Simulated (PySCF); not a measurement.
# NQR parameters of `N#[C][Mo-]1234(<-[N]#[O+])(<-[N]#[O+])<-[cH]5[cH]->1[cH]->2[cH-]->3[cH]->45`, C$_{6}$H$_{5}$MoN$_{3}$O$_{2}$

Bonds: Mo1-C2, Mo1-C3, Mo1-C4, Mo1-C5, Mo1-C6, Mo1-N12, Mo1-N14, Mo1-C16, C2-C3, C2-C6, C3-C4, C4-C5, C5-C6, N12-O13, N14-O15, C16-N17. C2 carries H7; C3 carries H8; C4 carries H9; C5 carries H10; C6 carries H11.

Level of theory for the field gradients with picture change: PBE0/pcSseg-1 (x2c-TZVPall-2c with s functions decontracted on Mo), spin–orbit X2C-1e with SNSO screening, isolated molecule, Gaussian nuclear model, PBE0-D3(BJ)/def2-SVP geometry (PySCF 2.14.0).

Quadrupole moments (barn): 95Mo -0.022, 17O -0.02558, 14N 0.02044. Density functionals give field gradients at transition metals only roughly, most of all for d10 centres.

(1) Give Vzz, the asymmetry η and eQq/h.

(2) What do the heavy atoms' gradients become without picture change?

Answers

(1) 
```tsv
nucleus	atoms	Vzz (au)	η	eQq/h (MHz)
95Mo	Mo1	0.513	0.83	-2.65
17O	O13/O15	-1.309	0.44	7.87
14N	N12/N14	0.588	0.20	2.82
14N	N17	-0.996	0.01	-4.78
```

(2) 
```tsv
atoms	with picture change	without
Mo1	0.513	0.502
```

Vzz in au. Without picture change the untransformed operator acts on decoupled orbitals, whose amplitude near the nucleus is too large, though p and d parts of opposite sign can make the total fall.

The PySCF run behind this (17 atoms in its input) needed 14 min of wall time on one thread of Arm Neoverse V2, with a peak memory of 2.3 GiB. The host was shared with other jobs.
